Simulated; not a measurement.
Db+, configuration [Rn] 5f14 6d2 7p2 (not the ground configuration). Method: scalar-relativistic Kohn-Sham, r2SCAN, spin-polarised, spherical densities, finite nucleus; open shells are filled with parallel spins first (spin-orbit coupling, left out, can overturn this in heavy ions); meta-GGA in the generalised Kohn-Sham scheme; Fermi nuclear charge, rms radius 5.96 fm (estimated from 0.836 A^(1/3) + 0.57 fm); computed with a radial shooting solver on a logarithmic mesh with Libxc functionals.

Unscreened Slater integrals over Kohn-Sham orbitals (eV). They are taken over the spin-up orbitals.

| integral | value |
|---|---|
| F0(7p,7p) | 6.4009 |
| F2(7p,7p) | 3.5577 |
| F0(7p,6d) | 7.5712 |
| F2(7p,6d) | 2.9391 |
| G1(7p,6d) | 1.8222 |
| G3(7p,6d) | 1.3671 |
| F0(7p,5f) | 8.2620 |
| F2(7p,5f) | 1.1995 |
| G2(7p,5f) | 0.29887 |
| G4(7p,5f) | 0.26675 |
| F0(7p,6p) | 8.0078 |
| F2(7p,6p) | 1.9089 |
| G0(7p,6p) | 0.32725 |
| G2(7p,6p) | 0.45334 |
| F0(6d,6d) | 11.198 |
| F2(6d,6d) | 5.8534 |
| F4(6d,6d) | 3.8635 |
| F0(6d,5f) | 14.179 |
| F2(6d,5f) | 4.0742 |
| F4(6d,5f) | 2.0273 |
| G1(6d,5f) | 1.7477 |
| G3(6d,5f) | 1.4195 |
| G5(6d,5f) | 1.1010 |
| F0(6d,6p) | 13.240 |
| F2(6d,6p) | 6.1759 |
| G1(6d,6p) | 6.7124 |
| G3(6d,6p) | 4.1943 |
| F0(5f,5f) | 27.508 |
| F2(5f,5f) | 13.773 |
| F4(5f,5f) | 9.0639 |
| F6(5f,5f) | 6.6863 |
| F0(5f,6p) | 20.242 |
| F2(5f,6p) | 8.4079 |
| G2(5f,6p) | 4.7650 |
| G4(5f,6p) | 3.6277 |
| F0(6p,6p) | 17.437 |
| F2(6p,6p) | 9.5485 |

Derived for the open shells (J is the average intra-shell exchange parameter used in DFT+U). 6d: Racah B = F2/49 - 5 F4/441 = 0.07565 eV, C = 35 F4/441 = 0.3066 eV, C/B = 4.05, F4/F2 = 0.660, J = (F2 + F4)/14 = 0.6941 eV. 7p: J = F2/5 = 0.7115 eV.

Run time: the run behind this took 0.32 s of wall time on one thread (processor not recorded).
